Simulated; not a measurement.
All-electron atom: Ti2+ in [Ne] 3s2 3p5 3d2 4f1 (not the ground configuration).

All-electron calculation, scalar-relativistic Kohn-Sham, r2SCAN, spin-unpolarised, spherical densities, finite nucleus; meta-GGA in the generalised Kohn-Sham scheme; Fermi nuclear charge, rms radius 3.5921 fm. Program: a radial shooting solver on a logarithmic mesh with Libxc functionals.

Energy parts (hartree):
| part | energy |
|---|---|
| total | -850.89320 |
| kinetic | 858.13718 |
| electron-nucleus | -2002.26234 |
| Hartree | 334.37034 |
| exchange-correlation | -41.13838 |

Orbitals (lengths in bohr, moments of r in powers of bohr; r(90%) holds 90 % of the orbital's charge):
| orbital | occ. | eigenvalue (hartree) | r(90%) | <1/r> | <r^2> |
|---|---|---|---|---|---|
| 1s | 2 | -180.8885 | 0.124 | 21.80 | 0.006516 |
| 2s | 2 | -21.15743 | 0.503 | 4.568 | 0.1240 |
| 2p | 6 | -17.66589 | 0.475 | 4.457 | 0.1032 |
| 3s | 2 | -3.42771 | 1.48 | 1.414 | 1.127 |
| 3p | 5 | -2.50017 | 1.61 | 1.294 | 1.295 |
| 3d | 2 | -1.10525 | 2.06 | 1.021 | 1.935 |
| 4f | 1 | -0.21995 | 8.62 | 0.1916 | 39.33 |

The highest occupied level is 4f at -5.985 eV. The electron density at the nucleus is 8534 e/bohr^3 (large components only).

The calculation behind this took 0.08 s of wall time on one thread (processor not recorded).
